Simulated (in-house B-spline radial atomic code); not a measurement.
Inner levels of nobelium as electrons are removed. A shift is the extra binding of the orbital against the neutral atom ([Rn] 5f14 7s2). The density at the nucleus is averaged over the nuclear charge. Computed with a B-spline radial code for spherical atoms: Dirac-Hartree-Fock, jj configuration that fills j = l - 1/2 first, finite nuclei.

A number in brackets counts the electrons of a j subshell.

```tsv
ion	configuration	shift of 2s1/2 (eV)	shift of 3p3/2 (eV)	shift of 3p1/2 (eV)	radius of 2s1/2 (bohr)	radius of 3p3/2 (bohr)	radius of 3p1/2 (bohr)	Σ<r²> (bohr²)	change of density at nucleus (bohr⁻³)
No67+	[Ar] 3d10 4s2 4p1/2(2) 4p3/2(3)	4270.61	4038.03	4101.89	0.047761	0.13445	0.11502	0.85429	9474.9
No68+	[Ar] 3d10 4s2 4p1/2(2) 4p3/2(2)	?	?	?	?	?	?	?	?
No69+	[Ar] 3d10 4s2 4p1/2(2) 4p3/2(1)	4518.87	4250.44	4324.56	0.047744	0.1342	0.11484	0.68355	15938
No70+	[Ar] 3d10 4s2 4p1/2(2)	4644.38	4357.61	4436.96	0.047735	0.13408	0.11474	0.59995	19227.5
No71+	[Ar] 3d10 4s2 4p1/2(1)	4784.05	4476.76	4555.27	0.047723	0.13389	0.11476	0.53236	9573.1
No72+	[Ar] 3d10 4s2	4924.77	4596.64	4674.33	0.04771	0.1337	0.11467	0.46574	-289.8
No73+	[Ar] 3d10 4s1	5058.34	4713.64	4795.05	0.047706	0.13352	0.11456	0.39738	-78159
No74+	[Ar] 3d10	5192.76	4831.26	4916.44	0.047701	0.13334	0.11446	0.32987	-157297
No75+	[Ar] 3d3/2(4) 3d5/2(5)	?	?	?	?	?	?	?	?
No76+	[Ar] 3d3/2(4) 3d5/2(4)	5674.01	5180.96	5307.94	0.047661	0.13229	0.11366	0.29181	-147149
No77+	[Ar] 3d3/2(4) 3d5/2(3)	?	?	?	?	?	?	?	?
No78+	[Ar] 3d3/2(4) 3d5/2(2)	6163.72	5535.71	5705.03	0.047618	0.13125	0.11286	0.2553	-136709
No79+	[Ar] 3d3/2(4) 3d5/2(1)	6411.75	5714.99	5905.66	0.047596	0.13074	0.11246	0.2376	-131380
```

Question: Fill in the row of No68+.

Answer: shift of 2s1/2 (eV): 4394.28; shift of 3p3/2 (eV): 4143.92; shift of 3p1/2 (eV): 4212.87; radius of 2s1/2 (bohr): 0.047752; radius of 3p3/2 (bohr): 0.13433; radius of 3p1/2 (bohr): 0.11493; Σ<r²> (bohr²): 0.76832; change of density at nucleus (bohr⁻³): 12687.2.

Question: Fill in the row of No75+.

Answer: shift of 2s1/2 (eV): 5432.32; shift of 3p3/2 (eV): 5005.48; shift of 3p1/2 (eV): 5111.49; radius of 2s1/2 (bohr): 0.047681; radius of 3p3/2 (bohr): 0.13281; radius of 3p1/2 (bohr): 0.11406; Σ<r²> (bohr²): 0.31064; change of density at nucleus (bohr⁻³): -152259.

Question: Fill in the row of No77+.

Answer: shift of 2s1/2 (eV): 5917.81; shift of 3p3/2 (eV): 5357.7; shift of 3p1/2 (eV): 5505.79; radius of 2s1/2 (bohr): 0.047639; radius of 3p3/2 (bohr): 0.13177; radius of 3p1/2 (bohr): 0.11326; Σ<r²> (bohr²): 0.27336; change of density at nucleus (bohr⁻³): -141966.

Cost: 14 timed runs behind this took 0.23 to 2.5 s of wall time each (median 0.43 s), on one thread (processor not recorded).
